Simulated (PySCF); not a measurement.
# Hs⁶²⁺ (hassium, charge +62) across methods

[Kr] 4d10, closed-shell 1S. Calculation: PySCF 2.14, in an even-tempered Gaussian basis (17 s from 10 bohr⁻², ratio 2.5; 11 p from 13 bohr⁻², ratio 2.5; 8 d from 13 bohr⁻², ratio 2.5; 4 f from 62 bohr⁻², ratio 2.7; 3 g from 93 bohr⁻², ratio 2.7); the non-relativistic Hamiltonian (point nucleus). The B2PLYP total includes its PT2 part (frozen core); its orbital energies are those of the SCF part.

| method | E (hartree) | mean ε 4s (eV) | mean ε 4p (eV) | mean ε 4d (eV) | Σ⟨r²⟩ (bohr²) | ⟨S²⟩ |
| --- | --- | --- | --- | --- | --- | --- |
| PBE0 | -34568.40 | -4764.4 | -4606.3 | -4319.7 | 1.804 | 0.000 |
| UHF | -34566.55250 | -4826.6 | -4659.0 | -4353.9 | 1.806 | 0.000 |
| revPBE | -34568.62 | -4743.1 | -4588.0 | -4307.6 | 1.804 | 0.000 |
| B2PLYP | -34568.77 | -4787.3 | -4625.7 | -4332.3 | 1.805 | 0.000 |
| PBE | -34568.04 | -4742.9 | -4587.9 | -4307.5 | 1.804 | 0.000 |
| r2SCAN | -34568.66 | -4756.3 | -4597.6 | -4311.0 | 1.805 | 0.000 |

**Question.** Estimate the same row for LDA.

**Answer.** E (hartree) = -34555.03; mean ε 4s (eV) = -4740.4; mean ε 4p (eV) = -4586.3; mean ε 4d (eV) = -4306.9; Σ⟨r²⟩ (bohr²) = 1.805; ⟨S²⟩ = 0.000.

A non-relativistic calculation at this Z misses sizeable relativistic shifts. Spin-orbit coupling, which splits the p, d and f shells strongly at this Z, is absent.
